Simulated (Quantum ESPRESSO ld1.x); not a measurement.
Species: Np LXIX. Configuration: [Ne] 3s2 3p4 3d7 4p2 (not the ground configuration). Method: scalar-relativistic Kohn-Sham, relativistic LDA (MacDonald-Vosko exchange, VWN5 correlation), spin-unpolarised, spherical densities, point nucleus; computed with ld1.x of Quantum ESPRESSO 7.5.

Normalised radial functions P(r) = r R(r), r in bohr:

r	2p	3p	4d
0.001749	0.0996	0.0555	0.0004
0.002487	0.1736	0.0967	0.0010
0.003537	0.3004	0.1671	0.0024
0.005029	0.5134	0.2845	0.0060
0.00715	0.8587	0.4730	0.0150
0.01017	1.3887	0.7566	0.0368
0.01446	2.1334	1.1376	0.0875
0.02056	3.0376	1.5496	0.1981
0.02923	3.8736	1.7884	0.4164
0.04156	4.2204	1.4893	0.7832
0.0591	3.6800	0.3204	1.2405
0.08403	2.3443	-1.4968	1.4714
0.1195	0.9604	-2.8256	0.8968
0.1699	0.2116	-2.5320	-0.6786
0.2416	0.0194	-1.1575	-2.0917
0.3462	0.0005	-0.2184	-1.7847
0.4923	0.0000	-0.0134	-0.5810
0.7001	0.0000	-0.0002	-0.0577

2p: eigenvalue -23397 eV, 0 radial nodes, <r> = 0.0525 bohr, 90 % of the charge inside 0.0859 bohr. 3p: eigenvalue -9075.3 eV, 1 radial node at r = 0.0632 bohr, <r> = 0.143 bohr, 90 % of the charge inside 0.213 bohr. 4d (empty): eigenvalue -4421.5 eV, 1 radial node at r = 0.149 bohr, <r> = 0.274 bohr, 90 % of the charge inside 0.397 bohr.

The run behind this needed 1.5 s on one thread (processor not recorded).
